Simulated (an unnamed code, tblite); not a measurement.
Species of one formula, C3H6CuNS (singlet), each relaxed with r2SCAN-D4/def2-SVP in the unnamed code.

The xTB rows come from tblite. Correlated methods freeze 18 core orbitals.

A: At CCSD(T)/def2-SVP, MP2/def2-TZVP the test of the restricted singlet for broken spin symmetry was undecided. B: At CCSD(T)/def2-SVP, MP2/def2-TZVP the test of the restricted singlet for broken spin symmetry was undecided. C: At MP2/def2-TZVP the test of the restricted singlet for broken spin symmetry was undecided.

Other spin states weren't relaxed.

A:

```xyz
12

C     1.6480   -0.6373    0.0793
C     0.1693    1.5999   -0.7352
C    -2.9312   -1.5445    1.0810
Cu   -1.4911   -0.9458    0.1098
N    -3.8426   -1.9155    1.7152
S     0.2492   -0.1995   -1.0007
H     1.4664   -0.3059    1.1111
H     2.5689   -0.1863   -0.3180
H     1.7376   -1.7317    0.0550
H     0.0514    1.8348    0.3317
H     1.0793    2.0675   -1.1384
H    -0.7052    1.9644   -1.2908
```

B:

```
atom   x (Å)   y (Å)   z (Å)
  C1  -1.391   0.941   1.384
  C2  -2.075   1.916   2.206
  C3   2.306  -1.606  -2.309
 Cu4   0.015  -1.075  -0.306
  N5  -0.843   0.152   0.724
  S6   0.971  -2.564  -1.486
  H7  -2.821   1.412   2.840
  H8  -2.592   2.657   1.576
  H9  -1.358   2.441   2.855
 H10   1.909  -0.802  -2.947
 H11   2.867  -2.302  -2.952
 H12   3.013  -1.171  -1.586
```

C:

```xyz
12

C     0.989    0.062   -0.540
C     3.402    0.977   -0.435
C    -3.456   -0.808    0.787
Cu   -0.693   -0.573   -0.613
N     2.088    0.480   -0.489
S    -2.673   -1.362   -0.780
H     3.922    0.763   -1.381
H     3.956    0.502    0.390
H     3.391    2.067   -0.275
H    -2.951   -1.225    1.672
H    -4.496   -1.170    0.789
H    -3.479    0.289    0.874
```

Estimate their order by electronic energy at ωB97M-V/def2-TZVP, counted from the lowest.

B (0.0) < A (4.3) < C (13.7), in kcal/mol.

Do the other levels pick the same lowest one?

All that were run do. Energies above each level's lowest (kcal/mol):

| level | A | B | C |
| --- | --- | --- | --- |
| GFN1-xTB | 18.6 | 0.0 | 22.6 |
| GFN2-xTB | 26.6 | 0.0 | 10.9 |
| HF/def2-SVP | 9.1 | 0.0 | 17.2 |
| HF/def2-TZVP | 5.6 | 0.0 | 17.5 |
| PBE-D4/def2-SVP | 14.2 | 0.0 | 11.3 |
| PBE-D4/def2-TZVP | 9.6 | 0.0 | 12.7 |
| r2SCAN-D4/def2-TZVP | 9.4 | 0.0 | 12.9 |
| PBE0-D4/def2-SVP | 12.1 | 0.0 | 12.7 |
| PBE0-D4/def2-TZVP | 7.9 | 0.0 | 13.7 |
| BHLYP-D4/def2-TZVP | 6.1 | 0.0 | 15.4 |
| CAM-B3LYP-D4/def2-TZVP | 6.7 | 0.0 | 14.0 |
| ωB97M-V/def2-TZVP | 4.3 | 0.0 | 13.7 |
| MP2/def2-SVP | 7.9 | 0.0 | 14.6 |
| MP2/def2-TZVP | 5.4 | 0.0 | 13.9 |
| CCSD/def2-SVP | 7.2 | 0.0 | 15.8 |
| CCSD(T)/def2-SVP | 7.0 | 0.0 | 14.2 |
Point groups (tolerance 0.1 Å): A Cs, B not assigned, C not assigned. From def2-SVP to def2-TZVP the PBE0 values move by up to 4.2 kcal/mol, so results in the small set are rough.

Timing (inputs of 12 atoms), on Arm Neoverse V1: PBE0-D4/def2-SVP single point in the unnamed code (3 runs), 2.2 to 2.4 s each on 4 threads; PBE-D4/def2-TZVP single point in the unnamed code (3 runs), 3.7 to 3.8 s each on 4 threads; CAM-B3LYP-D4/def2-TZVP single point in the unnamed code (3 runs), 5.5 to 6 s each on 4 threads; PBE0-D4/def2-TZVP single point in the unnamed code (3 runs), 5.5 to 6.5 s each on 4 threads; wB97M-V/def2-TZVP single point in the unnamed code (3 runs), 14 to 15 s each on 4 threads. Each time covers all that its run computed. The hosts were shared with other jobs. The unnamed code was a development build.
